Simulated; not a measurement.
At2+, configuration [Hg] 6p2 6d1 (not the ground configuration). Calculated with a radial shooting solver on a logarithmic mesh with Libxc functionals: scalar-relativistic Kohn-Sham, SCAN, spin-polarised, spherical densities, finite nucleus; open shells are filled with parallel spins first (spin-orbit coupling, left out, can overturn this in heavy ions); meta-GGA in the generalised Kohn-Sham scheme; Fermi nuclear charge, rms radius 5.5391 fm.

Unscreened Slater integrals over Kohn-Sham orbitals (hartree). They are taken over the spin-up orbitals.

integral      value
F0(6d,6d)   0.26105
F2(6d,6d)   0.14206
F4(6d,6d)  0.095869
F0(6d,6p)   0.30187
F2(6d,6p)   0.14201
G1(6d,6p)   0.14710
G3(6d,6p)  0.093407
F0(6d,6s)   0.31471
G2(6d,6s)  0.067092
F0(6d,5d)   0.33264
F2(6d,5d)  0.069454
F4(6d,5d)  0.029250
G0(6d,5d)  0.014090
G2(6d,5d)  0.017995
G4(6d,5d)  0.014998
F0(6p,6p)   0.38787
F2(6p,6p)   0.21230
F0(6p,6s)   0.42465
G1(6p,6s)   0.26574
F0(6p,5d)   0.47407
F2(6p,5d)   0.15550
G1(6p,5d)  0.055012
G3(6p,5d)  0.049118
F0(6s,6s)   0.48024
F0(6s,5d)   0.56592
G2(6s,5d)   0.11107
F0(5d,5d)   0.80598
F2(5d,5d)   0.42440
F4(5d,5d)   0.28556

Derived for the open shells (J is the average intra-shell exchange parameter used in DFT+U). 6p: J = F2/5 = 0.04246 hartree. 6d: Racah B = F2/49 - 5 F4/441 = 0.001812 hartree, C = 35 F4/441 = 0.007609 hartree, C/B = 4.20, F4/F2 = 0.675, J = (F2 + F4)/14 = 0.01699 hartree.

The run behind this took 0.29 s (wall time) on one thread (processor not recorded).
